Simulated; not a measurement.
Gas-phase electronic energies from the program, PBE0-D4/def2-TZVP geometries. CCSD(T)/CBS adds triple-zeta CCSD(T) − MP2 to the extrapolated MP2 energy (def2 sets, frozen cores). This one scheme is used for every species. Functionals use def2-TZVPP. B3LYP here is the variant with VWN-RPA as its local correlation; programs differ in this. Each species was taken in one conformer, which may not be the lowest.

`[OH][Al]([OH])[F]` + `C#CNC` → `C[NH][Al]([OH])[F]` + `C#CO`  (formal exchange of groups at the Al–O bond)

**Question.** Is it downhill or uphill in electronic energy at CCSD(T)/CBS, and by how much? (An estimate is asked.)

**Answer.** Computed: Uphill: ΔE = +1.01 eV.

**Question.** What do these levels give: r2SCAN-D4, PBE0-D4, B3LYP-D4, ωB97X-V, ωB97M-V, B2PLYP, PBE0, HF/def2-TZVPP, SCS-MP2/def2-TZVPP, CCSD/def2-TZVPP, CCSD(T)/def2-TZVPP, HF/CBS(def2)? (Estimate.)

**Answer.** Computed: r2SCAN-D4 1.00, PBE0-D4 0.96, B3LYP-D4 0.99, ωB97X-V 0.96, ωB97M-V 0.97, B2PLYP 1.02, PBE0 0.97, HF/def2-TZVPP 1.02, SCS-MP2/def2-TZVPP 1.03, CCSD/def2-TZVPP 0.99, CCSD(T)/def2-TZVPP 0.99, HF/CBS(def2) 1.02 eV.

Largest T1 diagnostic among the species: 0.013.

Wall-clock times of runs on species here (5 to 10 atoms): PBE0-D4/def2-TZVPP single point (4 runs), 0.45 to 3.4 s each; PBE0-D4/def2-TZVP vibrational analysis (3 runs), 10 to 85 s each. They ran on 2 to 4 threads of Arm Neoverse V2 or Intel Xeon Platinum 8259CL (where recorded). Some hosts were shared, so the times are rough. The program was a development build.
